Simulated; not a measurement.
`C[BH][InH2]` + ethanol → `CC[O][InH2]` + `BC` at 298.15 K and 1 bar (cleavage of the In–B bond).

Isolated molecules relaxed with PBE0-D4/def2-TZVP; ΔE leaves out vibrations. CBS: MP2 limit from def2 TZ/QZ plus the TZ coupled-cluster correction, frozen cores. This one scheme is used for every species. def2 core potentials past Kr. For In outer-core shells are correlated without core-valence functions, which leaves a few kJ/mol of doubt a bond. One conformer a species, not always the lowest.

| species | CCSD(T)/CBS energy (Eh) | H − E (kJ/mol) | S (J/(mol·K)) |
| --- | --- | --- | --- |
| `C[BH][InH2]` | -256.21482 | 174.8 | 330.2 |
| `CCO` | -154.88256 | 224.2 | 269.4 |
| `CC[O][InH2]` | -345.28422 | 234.3 | 351.8 |
| `BC` | -65.83255 | 158.6 | 247.5 |

H − E and S are ideal-gas, rigid-rotor, harmonic terms from PBE0-D4/def2-TZVP, for one conformer and one mirror image of each species. 1 Eh = 2625.50 kJ/mol, R = 8.31446 J/(mol·K).

Question: By hand: ΔE, ΔH, ΔS and ΔG.

Answer: ΔE = (-345.28422) + (-65.83255) − (-256.21482) − (-154.88256) = -0.01939 Eh = -50.9 kJ/mol. Δ(H − E) = 234.3 + 158.6 − 174.8 − 224.2 = -6.1, so ΔH = -57.0 kJ/mol. ΔS = 351.8 + 247.5 − 330.2 − 269.4 = -0.3 J/(mol·K). ΔG = -57.0 − 298.15 × (-0.3)/1000 = -56.9 kJ/mol.

Question: By hand: the equilibrium constant, and the temperature at which ΔG would vanish if ΔH and ΔS stayed fixed.

Answer: log₁₀ K = −ΔG/(RT ln 10) = 10.0. ΔG = 0 at ΔH/ΔS = 190000 K, far beyond where these terms or the molecules hold.

The number of gas molecules stays the same, so ΔS is small and ΔH decides. A doubt of 5 kJ/mol in ΔE shifts log₁₀ K by 0.9 here. Other conformers and mirror images would add mixing entropy, several J/(mol·K) or more a flexible species. Modes under 60 cm⁻¹, often nearly free rotors, make the harmonic entropy too high. These are equilibria of isolated gas molecules and say nothing of rates. Largest T1 diagnostic: 0.016 (customary marks: 0.02 for closed shells, 0.045 for open ones).

Wall-clock times of runs on species here (7 to 11 atoms): PBE0-D4/def2-TZVP relaxation (4 runs), 12 to 64 s each; PBE0-D4/def2-TZVP vibrational analysis (4 runs), 38 s to 5.3 min each. They ran on 2 threads of Arm Neoverse V2 (where recorded). Some hosts were shared, and the program was a development build.
